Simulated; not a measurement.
Problem. Spin polarisation of the 3p5 shell in the potassium ion K2+. Start: [Ne] 3s2 3p(up 2.5, down 2.5); electrons of 3p are moved from spin down to spin up, other shells keep equal spins. All-electron calculation, scalar-relativistic Kohn-Sham, r2SCAN, spin-polarised, spherical densities, finite nucleus; meta-GGA in the generalised Kohn-Sham scheme; Fermi nuclear charge, rms radius of each element as measured or else 0.836 A^(1/3) + 0.57 fm. Program: a radial shooting solver on a logarithmic mesh with Libxc functionals. Estimate the energy gained and the exchange splitting at a moment of 1 Bohr magnetons.

Solution. At moment 1 the spin-polarisation energy is -0.403 eV and the 3p exchange splitting 1.614 eV, that is 1.614 eV per Bohr magneton; E = -I m^2/4 would give I = 1.611 eV.

Run times: two timed runs behind this took 0.14 s of wall time each, on one thread (processor not recorded).
